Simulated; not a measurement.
Values are calculated unless marked as measured or tabulated.
Es48+, configuration [Kr] 4d10 4f4.5 5f0.5 (fractional occupations, a model configuration).

Code: a radial shooting solver on a logarithmic mesh with Libxc functionals. Model: Dirac Kohn-Sham, exchange-only LDA, spin-unpolarised, spherical densities, point nucleus; open shells are shared between the two j in proportion to 2j + 1.

Energy parts (eV):
| part | energy |
|---|---|
| total | -883578.99 |
| kinetic | 1147471.31 |
| electron-nucleus | -2222251.70 |
| Hartree | 203017.74 |
| exchange | -11816.33 |

Orbitals (lengths in bohr, moments of r in powers of bohr; r(max) is where P^2 peaks):
orbital      occ.  eigenvalue (eV)      <r>      <r^2>    r(max)
1s1/2           2        -141073.3  0.01217  0.0002106  0.007039
2s1/2           2        -28877.00  0.05022   0.003065   0.04318
2p1/2           2        -27976.51  0.04024   0.002076   0.03012
2p3/2           4        -22422.10  0.05148   0.003233   0.04002
3s1/2           2        -9044.811   0.1308    0.01974    0.1223
3p1/2           2        -8641.623   0.1223    0.01759    0.1127
3p3/2           4        -7322.024   0.1419    0.02343    0.1320
3d3/2           4        -6712.743   0.1218    0.01738    0.1008
3d5/2           6        -6456.780   0.1274    0.01890    0.1058
4s1/2           2        -3805.163   0.2720    0.08360    0.2653
4p1/2           2        -3622.000   0.2678    0.08169    0.2599
4p3/2           4        -3219.411   0.3000     0.1021    0.2930
4d3/2           4        -2940.847   0.2888    0.09576    0.2771
4d5/2           6        -2864.406   0.2975     0.1013    0.2859
4f5/2     1.92857        -2519.753   0.2707    0.08335    0.2315
4f7/2     2.57143        -2496.404   0.2745    0.08557    0.2350
5f5/2    0.214286        -1495.045   0.5365     0.3275    0.5427
5f7/2    0.285714        -1485.451   0.5409     0.3327    0.5476

The highest occupied level is 5f7/2 at -1485.5 eV. Summed over all electrons, <r^2> = 2.651 bohr^2, which gives a Langevin (diamagnetic) susceptibility term of -2.1 x 10^-6 cm^3/mol. The density falls to 0.001 e/bohr^3 at r = 1.11 bohr.

The calculation behind this took 0.19 s of wall time on one thread (processor not recorded).
